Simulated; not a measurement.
Q: Hs+, 107 electrons, occupied as [Rn] 5f14 6d5 7s2 (the NIST ground configuration). Method: non-relativistic Kohn-Sham, PBE, spin-polarised, spherical densities, point nucleus; open shells are filled with parallel spins first (spin-orbit coupling, left out, can overturn this in heavy ions); relativity is left out, which matters for an element this heavy; computed with a radial shooting solver on a logarithmic mesh with Libxc functionals. Some entries of the table are withheld. Estimate them.

orbital,occ.,eigenvalue (hartree),r(max) (bohr)
1s down,1,-5150.839,0.009292
1s up,1,-5150.839,0.009292
2s up,1,-923.3093,0.05006
2s down,1,-923.3023,0.05006
2p up,3,-898.0940,0.03866
2p down,3,-898.0886,0.03866
3s up,1,-245.7260,0.1340
3s down,1,-245.7234,0.1340
3p up,3,-232.9417,0.1251
3p down,3,-232.9393,0.1251
3d up,5,-209.0436,0.09683
3d down,5,-209.0395,0.09683
4s up,1,-67.89617,0.2862
4s down,1,-67.89232,0.2862
4p up,3,-61.65881,0.2817
4p down,3,-61.65459,0.2817
4d up,5,-49.94149,0.2676
4d down,5,-49.93623,0.2676
4f up,7,-33.45347,0.2203
4f down,7,-33.44848,0.2203
5s up,1,-16.14830,0.5646
5s down,1,-16.13891,0.5646
5p up,3,-13.47643,0.5745
5p down,3,-13.46716,0.5746
5d up,5,-8.65051,0.5964
5d down,5,-8.64044,0.5965
6s up,1,-2.75686,1.169
6s down,1,-2.66742,1.162
5f up,7,-2.60836,(1)
5f down,7,-2.58898,(2)
6p up,3,(3),1.253
6p down,3,(4),1.243
6d up,5,(5),1.533
6d down,0,(6),1.524
7s up,1,-0.44187,2.814
7s down,1,-0.39602,2.937

A: 
(1) 5f up r(max) (bohr): 0.6489
(2) 5f down r(max) (bohr): 0.6487
(3) 6p up eigenvalue (hartree): -1.93383
(4) 6p down eigenvalue (hartree): -1.83198
(5) 6d up eigenvalue (hartree): -0.69279
(6) 6d down eigenvalue (hartree): -0.58166

The calculation behind this took 0.33 s on one thread of Arm Neoverse V2. The host was shared with other jobs, which can slow a run.
